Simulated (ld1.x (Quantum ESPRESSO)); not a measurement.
## Building the ultrasoft potential for Pr (Z = 59) (PBE, fully relativistic).

ld1.x (Quantum ESPRESSO) 7.5 input, shortened:

```
&input
   title='Pr', zed=59., rel=2, dft='PBE', iswitch=3,
   config='[Xe] 4f3 5d0 6s1.5 6p0.5', rel_dist='average'
 /
 &inputp
   pseudotype=3, tm=.true., lloc=-1, rcloc=1.35,
   nlcc=.false.
 /
8
6S  1  0   1.50   0.00  2.25  2.95  0.0
6S  1  0   0.00   1.05  2.25  2.95  0.0
5P  2  1   6.00   0.00  2.55  3.10  0.0
6P  3  1   0.50   0.00  2.55  3.10  0.0
5D  3  2   0.00   0.00  2.55  3.15  0.0
5D  3  2   0.00   1.20  2.55  3.15  0.0
4F  4  3   3.00   0.00  1.55  1.80  0.0
4F  4  3   0.00   2.75  1.55  1.80  0.0
 &test
   configts(1)='4f3 5p6 5d0 6s1.5 6p0.5'
 /
```

Open shells are filled in proportion to 2j + 1 (rel_dist='average').

All-electron outer shells of the reference configuration (PBE, scalar-relativistic, ld1.x):

```json
{"shell": "4d", "level (eV)": "-111.08", "outermost node (bohr)": "0.30", "outermost maximum (bohr)": "0.64"}
{"shell": "5s", "level (eV)": "-39.63", "outermost node (bohr)": "0.74", "outermost maximum (bohr)": "1.35"}
{"shell": "5p", "level (eV)": "-22.07", "outermost node (bohr)": "0.79", "outermost maximum (bohr)": "1.53"}
{"shell": "6s", "level (eV)": "-3.80", "outermost node (bohr)": "1.81", "outermost maximum (bohr)": "3.85"}
{"shell": "5d", "level (eV)": "-2.48", "outermost node (bohr)": "0.91", "outermost maximum (bohr)": "2.25"}
{"shell": "4f", "level (eV)": "-1.83", "outermost node (bohr)": "–", "outermost maximum (bohr)": "0.69"}
{"shell": "6p", "level (eV)": "-1.52", "outermost node (bohr)": "2.17", "outermost maximum (bohr)": "5.07"}
```

Q: Is a potential produced?

A: No. ld1.x (Quantum ESPRESSO) 7.5 stopped with "run_pseudo: Errors in PS-KS equation": the pseudo-atom solver did not find the valence states with the expected number of nodes, which is the usual sign of a ghost state. Before that it printed "Warning: n=1, l=0 expected 0 nodes, found 1".

Time and hardware: the calculation behind this lasted 1.6 s of wall time on one thread (processor not recorded).
